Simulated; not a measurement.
Results of a calculation; reference values are marked as such.
Species: Re2+. Configuration: [Xe] 4f14 5d5. Level of theory: Dirac Kohn-Sham, XLYP, spin-unpolarised, spherical densities, finite nucleus; open shells fill j = l - 1/2 first; Fermi nuclear charge, rms radius 5.3698 fm (a radial shooting solver on a logarithmic mesh with Libxc functionals).

Unscreened Slater integrals over Kohn-Sham orbitals (hartree). Large and small components are both included.

| integral | value |
|---|---|
| F0(5d5/2,5d5/2) | 0.49630 |
| F2(5d5/2,5d5/2) | 0.25431 |
| F4(5d5/2,5d5/2) | 0.16659 |
| F0(5d5/2,5d3/2) | 0.50441 |
| F2(5d5/2,5d3/2) | 0.25839 |
| G2(5d5/2,5d3/2) | 0.25813 |
| G4(5d5/2,5d3/2) | 0.16918 |
| F0(5d5/2,4f7/2) | 0.64854 |
| F2(5d5/2,4f7/2) | 0.14285 |
| F4(5d5/2,4f7/2) | 0.065797 |
| G1(5d5/2,4f7/2) | 0.051787 |
| G3(5d5/2,4f7/2) | 0.045762 |
| G5(5d5/2,4f7/2) | 0.035815 |
| F0(5d5/2,4f5/2) | 0.64942 |
| F2(5d5/2,4f5/2) | 0.14068 |
| F4(5d5/2,4f5/2) | 0.064369 |
| G1(5d5/2,4f5/2) | 0.049645 |
| G3(5d5/2,4f5/2) | 0.044280 |
| G5(5d5/2,4f5/2) | 0.034746 |
| F0(5d3/2,5d3/2) | 0.51298 |
| F2(5d3/2,5d3/2) | 0.26309 |
| F0(5d3/2,4f7/2) | 0.66826 |
| F2(5d3/2,4f7/2) | 0.15245 |
| G3(5d3/2,4f7/2) | 0.050087 |
| G5(5d3/2,4f7/2) | 0.039078 |
| F0(5d3/2,4f5/2) | 0.66921 |
| F2(5d3/2,4f5/2) | 0.15018 |
| G1(5d3/2,4f5/2) | 0.055107 |
| G3(5d3/2,4f5/2) | 0.048595 |
| F0(4f7/2,4f7/2) | 1.5744 |
| F2(4f7/2,4f7/2) | 0.76474 |
| F4(4f7/2,4f7/2) | 0.48325 |
| F6(4f7/2,4f7/2) | 0.34866 |
| F0(4f7/2,4f5/2) | 1.5860 |
| F2(4f7/2,4f5/2) | 0.77047 |
| F4(4f7/2,4f5/2) | 0.48690 |
| G2(4f7/2,4f5/2) | 0.76732 |
| G4(4f7/2,4f5/2) | 0.48500 |
| G6(4f7/2,4f5/2) | 0.34996 |
| F0(4f5/2,4f5/2) | 1.5979 |
| F2(4f5/2,4f5/2) | 0.77646 |
| F4(4f5/2,4f5/2) | 0.49075 |

Run time: the calculation behind this took 0.25 s (wall time) on one thread (processor not recorded).
